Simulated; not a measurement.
Reactions of `CO[SiH2]CO`.

Program: an electronic-structure code. Geometries: PBE0-D4/def2-TZVP. ΔE: electronic, gas phase. CCSD(T)/CBS adds triple-zeta CCSD(T) − MP2 to the extrapolated MP2 energy (def2 sets, frozen cores). This one scheme is used for every species, atoms too. For atomizations the MP2-based limit and the directly extrapolated one differ by several kJ/mol either way, and by 10 to 25 for some Ge, Se and Sn compounds, so smaller differences from it don't rank the levels. DFT in def2-TZVPP. B3LYP here is the variant with VWN-RPA as its local correlation; programs differ in this. No spin–orbit coupling; open shells (•) take unrestricted orbitals. Spin–orbit coupling would lower the free atoms: a little for C, O, Si. For Br, Se outer-core shells are correlated without core-valence functions, so the limit isn't a true one: a few kJ/mol of doubt a bond, and 10 to 20 or more in all where bonds break to atoms. Scalar relativity is left out up to krypton. One conformer a species, not always the lowest.

```
                                                               reaction  B2PLYP (kJ/mol)  r2SCAN-D4 (kJ/mol)  B3LYP-D4 (kJ/mol)
                               `CO[SiH2]CO` + H₂S → `OC[SiH2]S` + CH₃OH               32                  28                 33
                      `CO[SiH2]CO` + `C[SeH]` → `CO[SiH2][Se]C` + CH₃OH              -82                 -84                -84
                   `CO[SiH2]CO` + `O[SiH3]` → `OC[SiH2]O[SiH3]` + CH₃OH              -21                 -20                -24
                                 `CO[SiH2]CO` → `[CH2]O`• + `CO[SiH2]`•              329                 318                326
                                `CO[SiH2]CO` → 2 C• + 8 H• + 2 O• + Si•             4712                4767               4761
                   `CO[SiH2]CO` + `C[SiH3]` → `CO[SiH2]C[SiH3]` + CH₃OH              -22                 -21                -21
                                 `CO[SiH2]CO` + H₂ → `CO[SiH3]` + CH₃OH              -39                 -27                -32
`CO[SiH2]CO` + `[OH][Al]([F])[Br]` → `OC[SiH2]Br` + `C[O][Al]([OH])[F]`               18                  19                 17
          `CO[SiH2]CO` + `[SiH3]C[SeH]` → `CO[SiH2]C[SiH3]` + `OC[SeH]`              -39                 -43                -38
                                            `CO[SiH2]CO` → `COC[SiH2]O`              -14                 -16                -13
```

Question: Give the CCSD(T)/CBS values in the same order. (Estimate.)

Answer: the program gave: 29, -87, -24, 353, 4776, -25, -32, 19, -38, -15 kJ/mol.

Largest T1 diagnostic: 0.016, for `[CH2]O`•.

Wall-clock times of runs on species here (2 to 15 atoms): PBE0-D4/def2-TZVPP single point (20 runs), 0.05 to 4.1 s each on 2 to 4 threads, plus one NVIDIA H100 GPU for 2 of the runs; r2SCAN-D4/def2-TZVPP single point (20 runs), 0.2 to 7 s each on 2 to 4 threads, plus one NVIDIA H100 GPU for 2 of the runs; CCSD(T)/def2-TZVPP single point (20 runs), 0.1 s to 4.1 min each on 2 to 4 threads, plus one NVIDIA H100 GPU for 4 of the runs; PBE0-D4/def2-TZVP vibrational analysis (17 runs), 0.15 s to 4 min each on 2 to 4 threads. They ran on various AMD EPYC and Arm Neoverse processors (where recorded). Some hosts and some GPUs were shared, so the times are rough. The program was a development build.
